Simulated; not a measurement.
The cluster YC4⁺. The state is a singlet with charge 1. Geometry B3LYP-D4/def2-SVP.

| atom | x (Å) | y (Å) | z (Å) |
| --- | --- | --- | --- |
| Y1 | -0.5178 | -1.2148 | -0.6927 |
| C2 | 0.8777 | 0.5372 | 0.0502 |
| C3 | -1.5054 | 0.1957 | 0.7389 |
| C4 | -0.3459 | 0.7103 | 0.6612 |
| C5 | 1.4915 | -0.2284 | -0.7576 |

In the def2 sets Y takes a core potential; there is no spin–orbit coupling. LC-ωPBE has ω = 0.4 bohr⁻¹. The restricted singlet is unstable towards broken spin symmetry in Hartree–Fock (as tested in another run); at PBE-D4/def2-SVP, r2SCAN-D4/def2-TZVP, PBE0-D4/def2-SVP, PBE0-D4/def2-TZVP and others this wasn't settled. No other spin state of charge 1 was run. The structure comes from a short search, and lower isomers may exist.

**Question.** Estimate the orbital energies around the gap (eV) with PBE-D4/def2-SVP, r2SCAN-D4/def2-TZVP, PBE0-D4/def2-SVP, PBE0-D4/def2-TZVP, LC-ωPBE/def2-TZVP.

**Answer.** 
```json
{"orbital": "HOMO−9", "PBE-D4/def2-SVP": "-34.03", "r2SCAN-D4/def2-TZVP": "-35.07", "PBE0-D4/def2-SVP": "-36.60", "PBE0-D4/def2-TZVP": "-36.57", "LC-ωPBE/def2-TZVP": "-40.04"}
{"orbital": "HOMO−8", "PBE-D4/def2-SVP": "-25.68", "r2SCAN-D4/def2-TZVP": "-26.79", "PBE0-D4/def2-SVP": "-28.26", "PBE0-D4/def2-TZVP": "-28.32", "LC-ωPBE/def2-TZVP": "-31.47"}
{"orbital": "HOMO−7", "PBE-D4/def2-SVP": "-23.36", "r2SCAN-D4/def2-TZVP": "-24.34", "PBE0-D4/def2-SVP": "-25.78", "PBE0-D4/def2-TZVP": "-25.84", "LC-ωPBE/def2-TZVP": "-28.85"}
{"orbital": "HOMO−6", "PBE-D4/def2-SVP": "-20.06", "r2SCAN-D4/def2-TZVP": "-20.65", "PBE0-D4/def2-SVP": "-22.03", "PBE0-D4/def2-TZVP": "-21.98", "LC-ωPBE/def2-TZVP": "-24.84"}
{"orbital": "HOMO−5", "PBE-D4/def2-SVP": "-14.61", "r2SCAN-D4/def2-TZVP": "-14.76", "PBE0-D4/def2-SVP": "-15.92", "PBE0-D4/def2-TZVP": "-15.80", "LC-ωPBE/def2-TZVP": "-18.73"}
{"orbital": "HOMO−4", "PBE-D4/def2-SVP": "-14.49", "r2SCAN-D4/def2-TZVP": "-14.65", "PBE0-D4/def2-SVP": "-15.80", "PBE0-D4/def2-TZVP": "-15.70", "LC-ωPBE/def2-TZVP": "-18.56"}
{"orbital": "HOMO−3", "PBE-D4/def2-SVP": "-13.18", "r2SCAN-D4/def2-TZVP": "-13.50", "PBE0-D4/def2-SVP": "-14.55", "PBE0-D4/def2-TZVP": "-14.55", "LC-ωPBE/def2-TZVP": "-17.31"}
{"orbital": "HOMO−2", "PBE-D4/def2-SVP": "-12.82", "r2SCAN-D4/def2-TZVP": "-13.07", "PBE0-D4/def2-SVP": "-14.24", "PBE0-D4/def2-TZVP": "-14.19", "LC-ωPBE/def2-TZVP": "-17.05"}
{"orbital": "HOMO−1", "PBE-D4/def2-SVP": "-11.86", "r2SCAN-D4/def2-TZVP": "-11.88", "PBE0-D4/def2-SVP": "-12.81", "PBE0-D4/def2-TZVP": "-12.71", "LC-ωPBE/def2-TZVP": "-15.14"}
{"orbital": "HOMO", "PBE-D4/def2-SVP": "-11.65", "r2SCAN-D4/def2-TZVP": "-11.78", "PBE0-D4/def2-SVP": "-12.68", "PBE0-D4/def2-TZVP": "-12.62", "LC-ωPBE/def2-TZVP": "-15.02"}
{"orbital": "LUMO", "PBE-D4/def2-SVP": "-8.63", "r2SCAN-D4/def2-TZVP": "-8.22", "PBE0-D4/def2-SVP": "-7.79", "PBE0-D4/def2-TZVP": "-7.71", "LC-ωPBE/def2-TZVP": "-5.71"}
{"orbital": "LUMO+1", "PBE-D4/def2-SVP": "-8.35", "r2SCAN-D4/def2-TZVP": "-7.94", "PBE0-D4/def2-SVP": "-7.51", "PBE0-D4/def2-TZVP": "-7.47", "LC-ωPBE/def2-TZVP": "-5.24"}
{"orbital": "LUMO+2", "PBE-D4/def2-SVP": "-7.99", "r2SCAN-D4/def2-TZVP": "-7.53", "PBE0-D4/def2-SVP": "-7.05", "PBE0-D4/def2-TZVP": "-6.98", "LC-ωPBE/def2-TZVP": "-4.77"}
{"orbital": "LUMO+3", "PBE-D4/def2-SVP": "-7.60", "r2SCAN-D4/def2-TZVP": "-7.22", "PBE0-D4/def2-SVP": "-6.70", "PBE0-D4/def2-TZVP": "-6.64", "LC-ωPBE/def2-TZVP": "-4.67"}
{"orbital": "LUMO+4", "PBE-D4/def2-SVP": "-7.37", "r2SCAN-D4/def2-TZVP": "-6.77", "PBE0-D4/def2-SVP": "-6.63", "PBE0-D4/def2-TZVP": "-6.62", "LC-ωPBE/def2-TZVP": "-4.38"}
{"orbital": "LUMO+5", "PBE-D4/def2-SVP": "-6.92", "r2SCAN-D4/def2-TZVP": "-6.63", "PBE0-D4/def2-SVP": "-5.98", "PBE0-D4/def2-TZVP": "-5.99", "LC-ωPBE/def2-TZVP": "-3.92"}
```

Wall-clock times with 5 atoms in the input: PBE-D4/def2-SVP single point, 1.1 s; PBE0-D4/def2-SVP single point, 1.2 s; PBE0-D4/def2-TZVP single point, 2.6 s; LC-wPBE/def2-TZVP single point, 2.7 s; r2SCAN-D4/def2-TZVP single point, 3.6 s. They ran on 4 threads of Intel Xeon Platinum 8259CL. Launch command: `dft run in.yaml --threads 4 --pin off --events-out ev --progress --plain --max-ram 4787MiB`. The times give a sense of scale, and aren't a controlled comparison. The hosts were shared with other jobs. The program was a development build.
